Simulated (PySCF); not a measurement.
**Telling isomers of C6H5NO apart by NMR**

One conformer, no solvent, no relativistic terms, averaged over atoms made equivalent by symmetry, fast rotation or ring inversion. Spin–spin couplings from B3LYP/pcJ-1 (spin–dipole term left out of most H,H and C,H couplings); GFN2-xTB geometry; NMR shieldings at PBE0/pcSseg-1/GIAO; PySCF 2.14.

Chemical shifts δ = σref − σ; ¹H (σ = 31.72 ppm), ¹³C (σ = 186.93 ppm) against TMS, all at this level. Multiplet labels drop J under 1 Hz and among equivalent protons, and merge close values. Unscaled 3J(H,H) run several per cent high. Where no couplings were computed, multiplicities follow the n + 1 count of equivalent neighbours, and m marks all less simple cases (inequivalent or close neighbours, rings, F or P nearby). Acid and N–H amide carbonyl carbons lie up to 10 ppm further downfield in solution (hydrogen bonding). Shifts are as computed. Against solution values, carbons near 30 ppm lie about +3 ppm off and those near 130 ppm about +5 ppm. Of 1211 compounds with measured shifts, 218 miss one by over three times the rms of a fit or turn the order of signals round; such compounds aren't used in these exercises. Groups on amide-type nitrogens are kept apart (slow C–N rotation). OH and NH positions are gas-phase values without hydrogen bonding to other molecules.

(1) Tabulate the signals of `O=Cc1ccncc1`, `C#CC#CCC(N)=O`, `CC(=O)C#CCC#N` and their relative energies.

(2) What is the quickest way to tell O=Cc1ccncc1 from CC(=O)C#CCC#N?

(3) What is the quickest way to tell O=Cc1ccncc1 from C#CC#CCC(N)=O?

(4) What is the quickest way to tell C#CC#CCC(N)=O from CC(=O)C#CCC#N?

Results:

(1) 
| SMILES | carbon types | δC | δH | E rel. (kcal/mol) |
| --- | --- | --- | --- | --- |
| O=Cc1ccncc1 | 1×C 5×CH | 197.4, 157.4, 145.6, 128.0 | 10.30 (s, 1H), 9.34 (dd, 2H), 7.85 (dd, 2H) | 0.0 |
| C#CC#CCC(N)=O | 4×C 1×CH 1×CH2 | 166.1, 78.5, 76.7, 74.7, 73.1, 28.5 | 6.25 (br, 1H), 4.70 (br, 1H), 3.23 (s, 2H), 1.42 (s, 1H) | 60.6 |
| CC(=O)C#CCC#N | 4×C 1×CH2 1×CH3 | 187.3, 117.8, 88.0, 86.8, 36.3, 9.4 | 3.41 (s, 2H), 2.44 (s, 3H) | 52.2 |

Energies are electronic energies at PBE0/pcSseg-1 on these geometries, without zero-point or thermal terms, each for the one conformer computed, which needn't be the lowest.

(2) Count the carbon signals: 4 against 6. The first has an aldehyde carbonyl carbon (CH) at 197.4 ppm, the second a methyl carbon α to a carbonyl (CH3) at 36.3 ppm. Their most deshielded carbons lie at 197.4 and 187.3 ppm. In the proton spectra the most deshielded non-exchanging signals are 10.30 (s, 1H) and 3.41 (s, 2H).

(3) Count the carbon signals: 4 against 6. The first has an aldehyde carbonyl carbon (CH) at 197.4 ppm, the second an alkyne carbon (C) at 78.5 ppm. Their most deshielded carbons lie at 197.4 and 166.1 ppm. In the proton spectra the most deshielded non-exchanging signals are 10.30 (s, 1H) and 3.23 (s, 2H).

(4) Both give the same number of carbon signals, but DEPT or the intensities differ. The first has a terminal alkyne carbon (CH) at 74.7 ppm, the second a methyl carbon α to a carbonyl (CH3) at 36.3 ppm. Their most deshielded carbons lie at 166.1 and 187.3 ppm.

Wall time of the runs with 13 atoms in the input: PBE0/pcSseg-1 NMR shielding (3 runs), 12 to 34 s each; B3LYP/pcJ-1 indirect spin-spin coupling, 78 s. They ran on one thread of AMD EPYC 9R45 or Arm Neoverse V1 (where recorded). The times give a sense of scale, and aren't a controlled comparison. Some hosts were shared with other jobs.
